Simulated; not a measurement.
The numbers below are computed, except where a source is named.
Correlation energies from several functionals, in hartree. Species: Li [He] 2s1; Al3+ [Ne]; Ne [Ne]; Se19+ [Ne] 3s2 3p3. Code: a radial shooting solver on a logarithmic mesh with Libxc functionals. Model: non-relativistic Kohn-Sham, exchange-only PBE, spin-polarised, spherical densities, point nucleus. Every spin shell is full or empty, so the densities are truly spherical. Functionals are evaluated on that one density, not self-consistently.

| functional | Li | Al3+ | Ne | Se19+ |
|---|---|---|---|---|
| PW92 | -0.15050 | -0.84846 | -0.73923 | -1.5679 |
| VWN5 | -0.15118 | -0.85284 | -0.74279 | -1.5748 |
| PZ | -0.14987 | -0.84560 | -0.73661 | -1.5609 |
| Wigner | -0.10418 | -0.53204 | -0.51443 | -0.74501 |
| Chachiyo | -0.14735 | -0.83338 | -0.72372 | -1.5434 |
| PBEsol | -0.064016 | -0.45037 | -0.40707 | -0.75091 |
| LYP | -0.053788 | -0.42120 | -0.38267 | -0.71957 |
| P86 | -0.051923 | -0.43090 | -0.38400 | -0.81698 |
| AM05 | -0.13138 | -0.76551 | -0.66418 | -1.4270 |
| OP (B88) | -0.061814 | -0.42388 | -0.37649 | -0.68944 |
| TPSS | -0.048895 | -0.38546 | -0.34903 | -0.63766 |
| revTPSS | -0.051941 | -0.39465 | -0.35994 | -0.64730 |
| SCAN | -0.045953 | -0.37203 | -0.34362 | -0.64548 |
| B95 | -0.053798 | -0.45280 | -0.38677 | -0.88888 |
| Tao-Mo | -0.034330 | -0.34591 | -0.30986 | -0.58722 |

Run times: 4 timed runs behind this needed 0.05 to 0.07 s of wall time each, on one thread (processor not recorded).
